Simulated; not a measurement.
trans-Sn(SMe2)2F4 (C₄H₁₂F₄S₂Sn). Charge 0, multiplicity 3. Geometry PBE-D4/def2-SVP, that of the neutral singlet; atoms count from 1.

| atom | x (Å) | y (Å) | z (Å) |
| --- | --- | --- | --- |
| Sn1 | 0.0004 | 0.0016 | 0.0031 |
| S2 | -1.9930 | 1.5873 | 0.7349 |
| C3 | -0.9634 | 3.0829 | 0.9233 |
| C4 | -2.0701 | 0.9816 | 2.4552 |
| H5 | -0.0592 | 2.8094 | 1.5002 |
| H6 | -1.5557 | 3.8804 | 1.4111 |
| H7 | -0.6619 | 3.3762 | -0.0996 |
| H8 | -1.0390 | 0.9486 | 2.8565 |
| H9 | -2.7377 | 1.6359 | 3.0477 |
| H10 | -2.4668 | -0.0493 | 2.3981 |
| S11 | 1.9912 | -1.5832 | -0.7381 |
| C12 | 2.0666 | -0.9830 | -2.4605 |
| C13 | 0.9666 | -3.0829 | -0.9215 |
| H14 | 1.0354 | -0.9544 | -2.8617 |
| H15 | 2.7363 | -1.6368 | -3.0511 |
| H16 | 2.4597 | 0.0493 | -2.4063 |
| H17 | 0.0609 | -2.8141 | -1.4984 |
| H18 | 1.5611 | -3.8798 | -1.4078 |
| H19 | 0.6671 | -3.3747 | 0.1025 |
| F20 | -0.9342 | -0.6943 | -1.6208 |
| F21 | 0.9358 | 0.6961 | 1.6272 |
| F22 | -0.7774 | -1.4772 | 1.0835 |
| F23 | 0.7772 | 1.4805 | -1.0777 |

In the def2 sets Sn takes a core potential; there is no spin–orbit coupling. At PBE0-D4/def2-SVP a singlet of charge 0 lies 5.20 eV below the triplet at the same geometry.

(1) Estimate the Mulliken populations from the PBE0/def2-SVP orbitals of the program.

(2) Where does the spin sit?

(3) And the Mayer bond orders between heavy atoms (over 0.3)?

Answers

(1) 
```csv
atom,charge (e),spin (α − β)
Sn1,0.95,0.54
S2,0.03,0.46
C3,-0.18,-0.03
C4,-0.18,-0.03
H5,0.14,0.02
H6,0.11,0.02
H7,0.14,0.01
H8,0.14,0.02
H9,0.11,0.02
H10,0.14,0.01
S11,0.03,0.46
C12,-0.18,-0.03
C13,-0.18,-0.03
H14,0.14,0.02
H15,0.11,0.02
H16,0.14,0.01
H17,0.14,0.02
H18,0.11,0.02
H19,0.14,0.01
F20,-0.45,0.13
F21,-0.45,0.13
F22,-0.46,0.12
F23,-0.46,0.12
```
Mulliken values depend strongly on the basis.

(2) Summed by element: Sn 0.54, S 0.92, C -0.11, H 0.16, F 0.48, of 2 unpaired in all. Largest on single atoms: Sn1 0.54, S2 0.46, S11 0.46.

(3) Sn1–F20 0.69 (2.00 Å); Sn1–F21 0.69 (2.00 Å); Sn1–F22 0.72 (1.99 Å); Sn1–F23 0.72 (1.99 Å); S2–C3 0.98 (1.83 Å); S2–C4 0.98 (1.83 Å); S11–C12 0.98 (1.83 Å); S11–C13 0.98 (1.83 Å).
